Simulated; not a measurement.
Reactions of CH₃NO₂Si, SMILES `N=C1O[SiH]1O`.

Gas-phase electronic energies from the program, PBE0-D4/def2-TZVP geometries. CCSD(T)/CBS adds triple-zeta CCSD(T) − MP2 to the extrapolated MP2 energy (def2 sets, frozen cores). This one scheme is used for every species, atoms too. DFT in def2-TZVPP. Open shells (•) are unrestricted, without spin–orbit coupling. Spin–orbit coupling would lower the free atoms: a little for C, O, Si. Each species was taken in one conformer, which may not be the lowest.

| reaction | r2SCAN-D4 (kJ/mol) | B2PLYP (kJ/mol) | HF/CBS(def2) (kJ/mol) | ωB97M-V (kJ/mol) | CCSD(T)/CBS(def2) (kJ/mol) |
| --- | --- | --- | --- | --- | --- |
| `N=C1O[SiH]1O` + CH₃OH → `CO[SiH]1OC1=N` + H₂O | -3 | -3 | -1 | -4 | -8 |
| `N=C1O[SiH]1O` → C• + 3 H• + N• + 2 O• + Si• | 3223 | 3179 | 2068 | 3227 | 3211 |
| `N=C1O[SiH]1O` → `N[SiH]1OC1=O` | -17 | -15 | -13 | -15 | -10 |
| `N=C1O[SiH]1O` + H₂ → `N=C1O[SiH2]1` + H₂O | 103 | 100 | 93 | 101 | 97 |
| `N=C1O[SiH]1O` + NH₃ → `N=C1O[SiH]1N` + H₂O | 37 | 38 | 39 | 35 | 33 |

Largest T1 diagnostic: 0.017, for `N=C1O[SiH2]1`.

Wall times of runs on species here: PBE0-D4/def2-TZVP vibrational analysis (8 runs), 0.15 s to 2.9 min each. They ran on 2 threads of various AMD EPYC, Arm Neoverse and Intel Xeon processors (where recorded). Some shared hosts; development build.
